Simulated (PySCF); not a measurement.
Species: mer-W(CNMe)3(CO)3, C9H9N3O3W (singlet state).
Bonds: W1–C2, W1–C8, W1–C14, W1–C20, W1–C22, W1–C24, C2–N3, N3–C4, C8–N9, N9–C10, C14–N15, N15–C16, C20–O21, C22–O23, C24–O25. Hydrogens: H5, H6, H7 on C4; H11, H12, H13 on C10; H17, H18, H19 on C16.

Theory: PBE0-D3(BJ)/def2-SVP geometry optimisation, gas phase, def2 core potentials past Kr in PySCF.

**Question.** Give the optimised bond lengths and angles.

**Answer.** 
```
                     bond  length (pm)
             W1–C2, W1–C8        209.6
                   W1–C14        211.1
                   W1–C20        204.0
           W1–C22, W1–C24        205.6
             C2–N3, C8–N9        117.8
            N3–C4, N9–C10        139.9
   C4–H5 and 5 like bonds        110.2
                  C14–N15        117.6
                  N15–C16        139.9
C16–H17, C16–H18, C16–H19        110.2
                  C20–O21        115.2
         C22–O23, C24–O25        115.0
```

Bonds in one row agree within 1 pm and their mean is given. A selection of angles:
```
      angle  degrees
   C2–W1–C8    179.6
  C2–W1–C14     89.9
  C2–W1–C20     90.2
  C2–W1–C22     90.0
 C14–W1–C20    179.9
 C14–W1–C22     89.8
 C20–W1–C22     90.3
 C22–W1–C24    179.5
   W1–C2–N3    179.6
   C2–N3–C4    178.6
  C8–N9–C10    178.1
 W1–C14–N15    179.9
C14–N15–C16    179.6
 W1–C20–O21    179.9
 W1–C22–O23    179.8
```

The 6 C–W bonds span 2.040 Å (W1–C20) to 2.111 Å (W1–C14), a spread of 0.071 Å. All 3 C–O bonds measure 1.150 to 1.152 Å. The 6 C–N bonds span 1.176 Å (C14–N15) to 1.399 Å (N15–C16), a spread of 0.223 Å. W1 (tungsten bonded to 6 C) is octahedral (the three widest angles are 179.9°, 179.6° and 179.5°, the others run from 89.7° to 90.3°).

Point group: near Cs, missed by 0.12 Å at most; the miss may be what the optimiser left on a soft mode. Not checked by PBE0-D3(BJ)/def2-SVP frequencies.

The PBE0-D3(BJ)/def2-SVP geometry optimisation behind this (25 atoms in its input) needed 4.7 min on 2 threads of Intel Xeon 6975P-C, with a peak memory of 2.5 GiB. The host was shared with other jobs.
